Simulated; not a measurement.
Results of a calculation; reference values are marked as such.
The fermium ion Fm38+, 62 electrons, occupied as [Kr] 4d10 4f14 5s2. Level of theory: scalar-relativistic Kohn-Sham, LB94 model potential, spin-polarised, spherical densities, finite nucleus; Fermi nuclear charge, rms radius 5.89 fm (estimated from 0.836 A^(1/3) + 0.57 fm) (a radial shooting solver on a logarithmic mesh with Libxc functionals).

X-ray form factor f0, the Fourier transform of the density (f0(0) = 62):

sin(theta)/lambda (1/angstrom)  f0 (electrons)
0.05                                    61.922
0.1                                     61.690
0.15                                    61.305
0.2                                     60.773
0.25                                    60.100
0.3                                     59.294
0.4                                     57.319
0.5                                     54.933
0.6                                     52.233
0.8                                     46.286
1                                       40.210
1.25                                    33.241
1.5                                     27.476
2                                       19.768

Timing: the calculation behind this took 0.22 s (wall time) on one thread (processor not recorded).
